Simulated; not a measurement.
Values are calculated unless marked as measured or tabulated.
Xe4+, configuration [Kr] 4d9.5 5s2 5p2.5 (fractional occupations, a model configuration). Level of theory: scalar-relativistic Kohn-Sham, PBE, spin-polarised, spherical densities, point nucleus; open shells are filled with parallel spins first (spin-orbit coupling, left out, can overturn this in heavy ions) (a radial shooting solver on a logarithmic mesh with Libxc functionals).

Normalised radial functions P(r) = r R(r), r in bohr:

r,4d down,5s down,5p down
0.00191,0.0000,0.0498,0.0017
0.002548,0.0000,0.0625,0.0028
0.003371,0.0001,0.0770,0.0045
0.004496,0.0002,0.0936,0.0075
0.005996,0.0005,0.1109,0.0123
0.007997,0.0012,0.1268,0.0199
0.01067,0.0025,0.1373,0.0319
0.01423,0.0055,0.1365,0.0500
0.01898,0.0118,0.1167,0.0759
0.02531,0.0247,0.0702,0.1101
0.03349,0.0491,-0.0041,0.1487
0.04466,0.0952,-0.1020,0.1846
0.05957,0.1744,-0.1926,0.1976
0.07945,0.2957,-0.2234,0.1604
0.106,0.4528,-0.1400,0.0515
0.1413,0.6027,0.0615,-0.1159
0.1885,0.6531,0.2768,-0.2640
0.2514,0.4857,0.3129,-0.2671
0.3327,0.0581,0.0619,-0.0585
0.4437,-0.5489,-0.3387,0.2733
0.5918,-1.0522,-0.4911,0.4466
0.7893,-1.1835,-0.1394,0.2322
1.053,-0.9257,0.4890,-0.2817
1.404,-0.5159,0.8921,-0.7371
1.873,-0.1983,0.8170,-0.8346
2.498,-0.0483,0.4547,-0.5845
3.305,-0.0069,0.1555,-0.2622
4.408,-0.0004,0.0273,-0.0652
5.879,0.0000,0.0021,-0.0079
7.841,0.0000,0.0001,-0.0004

4d down: eigenvalue -109.21 eV, 1 radial node at r = 0.343 bohr, <r> = 0.860 bohr, 90 % of the charge inside 1.30 bohr. 5s down: eigenvalue -61.671 eV, 4 radial nodes at r = 0.0330, 0.131, 0.348, 0.844 bohr, <r> = 1.69 bohr, 90 % of the charge inside 2.41 bohr. 5p down (empty): eigenvalue -47.377 eV, 3 radial nodes at r = 0.117, 0.351, 0.908 bohr, <r> = 1.92 bohr, 90 % of the charge inside 2.76 bohr.

The run behind this took 0.27 s on one thread (processor not recorded).
